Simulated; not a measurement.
Problem. Method: scalar-relativistic Kohn-Sham, LDA (Slater exchange, VWN5 correlation), spin-polarised, spherical densities, finite nucleus; open shells are filled with parallel spins first (spin-orbit coupling, left out, can overturn this in heavy ions); Fermi nuclear charge, rms radius of each element as measured or else 0.836 A^(1/3) + 0.57 fm; computed with a radial shooting solver on a logarithmic mesh with Libxc functionals. Response by self-consistent Sternheimer equations with the Hartree and adiabatic LDA kernel, the relativistic mass of each level held fixed and spin-orbit coupling left out. For heavy and open-shell atoms this level of theory can miss by tens of per cent. Rank Hs, Ar2+, Fr, Zn2+ (NIST ground configurations) by static dipole polarisability, largest first.

Solution. Fr 287.3, Hs 45.77, Ar2+ 4.821, Zn2+ 2.998 bohr^3.

Cost: 4 timed runs behind this took 0.88 to 5 s of wall time each, on one thread (processor not recorded).
